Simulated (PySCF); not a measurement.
H₃GeO₃, charge +1, singlet, at a GFN2-xTB geometry (a state made from the parent by changing its charge); DF-HF/6-311G** (PySCF).

PySCF was given this input:
```python
from pyscf import gto, scf

mol = gto.M(
    atom='''
O    -1.208788   -0.881438   -0.652461
Ge    0.010538    0.001789    0.004772
O    -0.211902    1.641464    0.164885
O     1.316402   -0.914784    0.419045
H    -2.047576   -0.491794   -0.949517
H     0.393774    2.302482    0.525918
H     2.150893   -0.629880    0.819157
''',
    basis='6-311g**',
    charge=1,
    spin=0,
    verbose=5,
)

mf = scf.RHF(mol)
mf = mf.density_fit(auxbasis='def2-universal-jkfit')
mf.kernel()
mf.analyze()
```

Question: Write the output that PySCF gives for this input, abridged.

Answer: 
```
PySCF version 2.14.0

[INPUT] verbose = 5
[INPUT] max_memory = 4000
[INPUT] num. atoms = 7
[INPUT] num. electrons = 58
[INPUT] charge = 1
[INPUT] spin (= nelec alpha-beta = 2S) = 0
[INPUT] symmetry False subgroup None
[INPUT] Mole.unit = angstrom
[INPUT] Symbol           X                Y                Z      unit          X                Y                Z       unit  Magmom
[...]
[INPUT] ---------------- BASIS SET ----------------
[INPUT] l, kappa, [nprim/nctr], expnt,             c_1 c_2 ...
[INPUT] H
[...]
                                5.09479           0.190373
                                1.15879           0.852161
[...]
[INPUT] Ge
[...]
                                53670             0.0062635
                                12300             0.032036
                                3512              0.12751
                                1161              0.39165
                                428               0.54528
[...]
                                170               0.62248
                                72.06             0.24872
[...]
                                554.2             0.18335
                                177.3             0.86003
[...]
                                26.9              0.50652
                                11.26             0.26141
[...]
                                6.116             0.37238
                                2.819             0.61763
[...]
                                21.23             0.17319
                                7.297             0.4409
                                2.549             0.56532
[...]
[INPUT] O
[...]
                                1297.23           0.0143859
                                299.296           0.070732
                                87.3771           0.240001
                                25.6789           0.594797
                                3.74004           0.280802
[...]
                                9.62837           0.920811
                                2.85332           -0.00327447
[...]
                                9.62837           0.237153
                                2.85332           0.819702
[...]
nuclear repulsion = 324.153455379748
number of shells = 54
number of NR pGTOs = 201
number of NR cGTOs = 116
basis = 6-311g**
ecp = {}

******** <class 'pyscf.df.df_jk.DFRHF'> ********
method = DFRHF
initial guess = minao
damping factor = 0
level_shift factor = 0
DIIS = <class 'pyscf.scf.diis.CDIIS'>
[...]
converged SCF energy = -2301.49663184101
Total Energy =                       -2301.496631841011094
[...]
1 Ge 5py         0.00005
1 Ge 5pz         0.00005
1 Ge 6px        -0.00014
1 Ge 6py        -0.00020
1 Ge 6pz        -0.00009
1 Ge 7px         0.00008
1 Ge 7py         0.00012
1 Ge 7pz         0.00005
1 Ge 8px        -0.00000
1 Ge 8py        -0.00001
1 Ge 8pz        -0.00000
1 Ge 3dxy        0.00000
1 Ge 3dyz        0.00000
1 Ge 3dz^2      -0.00000
1 Ge 3dxz        0.00000
1 Ge 3dx2-y2     0.00000
1 Ge 4dxy        0.00111
1 Ge 4dyz       -0.00064
1 Ge 4dz^2       0.00299
1 Ge 4dxz       -0.00198
1 Ge 4dx2-y2     0.00107
1 Ge 5dxy        0.00117
1 Ge 5dyz       -0.00041
1 Ge 5dz^2       0.00233
1 Ge 5dxz       -0.00128
1 Ge 5dx2-y2     0.00121
2 O 1s           0.00000
2 O 2s           0.00008
2 O 3s          -0.00291
2 O 4s          -0.00009
2 O 2px          0.00003
2 O 2py         -0.00011
2 O 2pz         -0.00000
2 O 3px         -0.00022
2 O 3py          0.00390
2 O 3pz          0.00051
2 O 4px         -0.00027
2 O 4py         -0.00133
2 O 4pz          0.00009
2 O 3dxy        -0.00032
2 O 3dyz         0.00032
2 O 3dz^2       -0.00092
2 O 3dxz         0.00015
2 O 3dx2-y2     -0.00124
3 O 1s           0.00000
3 O 2s           0.00008
3 O 3s          -0.00306
3 O 4s          -0.00008
3 O 2px         -0.00009
3 O 2py          0.00008
3 O 2pz         -0.00003
3 O 3px          0.00367
3 O 3py         -0.00180
3 O 3pz          0.00128
3 O 4px         -0.00108
3 O 4py         -0.00080
3 O 4pz          0.00033
3 O 3dxy        -0.00110
3 O 3dyz        -0.00029
3 O 3dz^2       -0.00077
3 O 3dxz         0.00069
3 O 3dx2-y2      0.00044
4 H 1s          -0.00004
4 H 2s           0.00090
4 H 3s          -0.00006
4 H 2px         -0.00058
4 H 2py         -0.00109
4 H 2pz         -0.00042
5 H 1s          -0.00003
5 H 2s           0.00099
5 H 3s          -0.00015
5 H 2px         -0.00085
5 H 2py          0.00101
5 H 2pz         -0.00020
6 H 1s          -0.00003
6 H 2s           0.00104
6 H 3s          -0.00027
6 H 2px          0.00042
6 H 2py         -0.00128
6 H 2pz         -0.00002
 ** Mulliken pop on meta-lowdin orthogonal AOs  **
 ** Mulliken pop  **
 ** Mulliken atomic charges  **
charge of    0O =     -0.67848
charge of    1Ge =      1.83469
charge of    2O =     -0.70172
charge of    3O =     -0.68474
charge of    4H =      0.41025
charge of    5H =      0.41002
charge of    6H =      0.40998

WARN: System has nonzero charge 1; the dipole moment is origin-dependent.
Location of origin: [0. 0. 0.]

Dipole moment(X, Y, Z, Debye):  1.50134,  2.89772,  1.09073
```
